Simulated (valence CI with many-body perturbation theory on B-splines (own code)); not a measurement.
## Forbidden lines of Lv CXI

Level of theory: relativistic CI+MBPT: four valence electrons over a frozen Dirac-Fock core [He], radial functions for each j: 11 s, 11 p, 9 d, 7 f, 5 g, 2 h, 1 i, with the one-electron correlation potential Σ1, the two-electron term Σ2, the three-electron term Σ3, Breit, model QED; selected CI, second order for the rest (own B-spline code, finite nucleus).

No measured spectrum was set against this ion. As an estimate, large intervals hold to a few tenths of a per cent, small ones and those within an open d or f shell to about a per cent. Among the levels kept, up to 300 cm⁻¹ of a level comes from second order outside the variational space, and about a tenth of that is noise between levels of different J, which matters for small intervals. The start configuration was taken from a lighter ion of the sequence.

Lines 1 to 29 of 29 in falling wavelength, among levels below 46069 eV, chosen from the decays that carry over 1 % of a level's rate. Wavelengths and rates use the calculated energies. Electric multipoles are in the length gauge, E1 and E2 with the static RPA response of the core. S is in atomic units (e²a₀⁴ for E2 and M2, e²a₀⁶ for E3), for M1 in squared Bohr magnetons. Weak lines are less certain than strong ones. Lines between different terms over intervals too small for the method are left out, as are lines whose strength nearly cancels.

Levels are named by their leading jj configuration (3d3/2^4 stands for four electrons in 3d with j = 3/2), which in mixed levels can hold well under half, so a name can repeat and another be missing. Letters in brackets count levels of one name in rising energy.

| λ vac (Å) | Upper | Lower | Type | A (s⁻¹) | S (a.u.) |
| --- | --- | --- | --- | --- | --- |
| 0.9010 | (2s 2p1/2 2p3/2^2) J=2 [a] | (2s 2p1/2^2 2p3/2) J=2 | M1 | 1.47e+13 | 2.00e+00 |
| 0.9009 | (2s^2 2p1/2 2p3/2) J=1 | (2s^2 2p1/2^2) J=0 | M1 | 1.26e+13 | 1.02e+00 |
| 0.9005 | (2s^2 2p1/2 2p3/2) J=2 | (2s^2 2p1/2^2) J=0 | E2 | 5.53e+11 | 1.46e-06 |
| 0.8901 | (2s^2 2p3/2^2) J=2 | (2s^2 2p1/2 2p3/2) J=2 | M1 | 9.63e+12 | 1.26e+00 |
| 0.8901 | (2s^2 2p3/2^2) J=2 | (2s^2 2p1/2 2p3/2) J=2 | E2 | 1.01e+12 | 2.51e-06 |
| 0.8897 | (2s^2 2p3/2^2) J=2 | (2s^2 2p1/2 2p3/2) J=1 | M1 | 9.56e+12 | 1.25e+00 |
| 0.8819 | (2s^2 2p3/2^2) J=0 | (2s^2 2p1/2 2p3/2) J=2 | E2 | 1.49e+12 | 7.12e-07 |
| 0.8816 | (2s^2 2p3/2^2) J=0 | (2s^2 2p1/2 2p3/2) J=1 | M1 | 1.96e+13 | 4.97e-01 |
| 0.8802 | (2s 2p3/2^3) J=2 | (2s 2p1/2 2p3/2^2) J=2 [a] | M1 | 1.53e+13 | 1.94e+00 |
| 0.8700 | (2s 2p1/2^2 2p3/2) J=2 | (2s^2 2p1/2^2) J=0 | M2 | 1.62e+11 | 3.60e-07 |
| 0.6117 | (2s 2p1/2^2 3p1/2) J=0 | (2s 2p1/2^2 2p3/2) J=1 | M1 | 7.61e+12 | 6.46e-02 |
| 0.6069 | (2s^2 2p1/2 3p1/2) J=1 | (2s^2 2p1/2 2p3/2) J=2 | E2 | 1.62e+13 | 3.57e-06 |
| 0.6069 | (2s^2 2p1/2 3p1/2) J=1 | (2s^2 2p1/2 2p3/2) J=2 | M1 | 6.49e+12 | 1.61e-01 |
| 0.6067 | (2s^2 2p1/2 3p1/2) J=1 | (2s^2 2p1/2 2p3/2) J=1 | E2 | 1.62e+13 | 3.56e-06 |
| 0.6067 | (2s^2 2p1/2 3p1/2) J=1 | (2s^2 2p1/2 2p3/2) J=1 | M1 | 1.30e+12 | 3.24e-02 |
| 0.6064 | (2s 2p1/2^2 3p1/2) J=0 | (2s 2p1/2^2 2p3/2) J=2 | E2 | 3.24e+13 | 2.37e-06 |
| 0.6029 | (2s^2 2p1/2 3p1/2) J=0 | (2s^2 2p1/2 2p3/2) J=2 | E2 | 3.19e+13 | 2.27e-06 |
| 0.6027 | (2s^2 2p1/2 3p1/2) J=0 | (2s^2 2p1/2 2p3/2) J=1 | M1 | 7.41e+12 | 6.01e-02 |
| 0.5091 | (2s 2p1/2^2 3p3/2) J=2 | (2s 2p1/2^2 2p3/2) J=1 | E2 | 6.61e+12 | 1.01e-06 |
| 0.5054 | (2s 2p1/2^2 3p3/2) J=2 | (2s 2p1/2^2 2p3/2) J=2 | E2 | 1.59e+13 | 2.34e-06 |
| 0.5051 | (2s^2 2p1/2 3p3/2) J=2 | (2s^2 2p1/2 2p3/2) J=2 | E2 | 1.59e+13 | 2.33e-06 |
| 0.5050 | (2s^2 2p1/2 3p3/2) J=1 | (2s^2 2p1/2 2p3/2) J=2 | E2 | 1.14e+13 | 1.00e-06 |
| 0.5049 | (2s^2 2p1/2 3p3/2) J=2 | (2s^2 2p1/2 2p3/2) J=1 | E2 | 6.86e+12 | 1.01e-06 |
| 0.5049 | (2s^2 2p1/2 3p3/2) J=1 | (2s^2 2p1/2 2p3/2) J=1 | E2 | 1.15e+13 | 1.01e-06 |
| 0.3626 | (2s^2 2p1/2 3p1/2) J=1 | (2s^2 2p1/2^2) J=0 | M1 | 4.80e+11 | 2.54e-03 |
| 0.3236 | (2s^2 2p1/2 3p3/2) J=2 | (2s^2 2p1/2^2) J=0 | E2 | 2.22e+13 | 3.51e-07 |
| 0.3235 | (2s^2 2p1/2 3p3/2) J=1 | (2s^2 2p1/2^2) J=0 | M1 | 8.34e+12 | 3.14e-02 |
| 0.3188 | (2s 2p1/2^2 3d3/2) J=2 | (2s^2 2p1/2^2) J=0 | E2 | 2.18e+14 | 3.20e-06 |
| 0.3123 | (2s 2p1/2^2 3d5/2) J=2 | (2s^2 2p1/2^2) J=0 | E2 | 3.45e+14 | 4.57e-06 |

The run behind this needed 2.5 min (wall time) on one thread of Arm Neoverse V2. The host was shared with other jobs.
